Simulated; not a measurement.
Reactions of C2H6OSeSi, SMILES `C=C[Se][SiH2]O`.

Program: an electronic-structure code. Geometries: PBE0-D4/def2-TZVP. ΔE: electronic, gas phase. CCSD(T)/CBS is the MP2 limit (def2-TZVPP, def2-QZVPP) plus CCSD(T) − MP2 in def2-TZVPP, frozen cores. This one scheme is used for every species. DFT in def2-TZVPP. B3LYP here is the variant with VWN-RPA as its local correlation; programs differ in this. For Br, Se outer-core shells are correlated without core-valence functions, which leaves a few kJ/mol of doubt a bond. Scalar relativity is left out up to krypton. One conformer a species, not always the lowest.

```json
{"reaction": "`C=C[Se][SiH2]O` + `C=CCN[SiH3]` → `C=CCN([SiH3])C=C` + `O[SiH2][SeH]`", "B3LYP-D4 (kJ/mol)": "-12", "CCSD/CBS(def2) (kJ/mol)": "-9", "ωB97X-V (kJ/mol)": "-13"}
{"reaction": "`C=C[Se][SiH2]O` + `CC[SiH2]Br` → `O[SiH2][SiH2]Br` + `C=C[Se]CC`", "B3LYP-D4 (kJ/mol)": "102", "CCSD/CBS(def2) (kJ/mol)": "109", "ωB97X-V (kJ/mol)": "105"}
{"reaction": "`C=C[Se][SiH2]O` + `CCC[SiH2]S` → `C=C[Se]CC` + `O[SiH2]C[SiH2]S`", "B3LYP-D4 (kJ/mol)": "49", "CCSD/CBS(def2) (kJ/mol)": "49", "ωB97X-V (kJ/mol)": "49"}
{"reaction": "`C=C[Se][SiH2]O` + `N=O` → `C=CN=O` + `O[SiH2][SeH]`", "B3LYP-D4 (kJ/mol)": "-42", "CCSD/CBS(def2) (kJ/mol)": "-34", "ωB97X-V (kJ/mol)": "-39"}
```

Give the CCSD(T)/CBS values in the same order. (An estimate is asked.)

The calculation gave: -9, 107, 48, -34 kJ/mol.

Largest T1 diagnostic: 0.015, for `C=CN=O`.

Wall-clock times of runs on species here (3 to 18 atoms): PBE0-D4/def2-TZVPP single point (11 runs), 0.35 to 7.5 s each on 2 to 4 threads, plus one NVIDIA H100 GPU for 3 of the runs; PBE0-D4/def2-TZVP vibrational analysis (6 runs), 4.3 s to 4.2 min each on 2 to 4 threads. They ran on various AMD EPYC, Arm Neoverse and Intel Xeon processors (where recorded). Some hosts and some GPUs were shared, so the times are rough. The program was a development build.
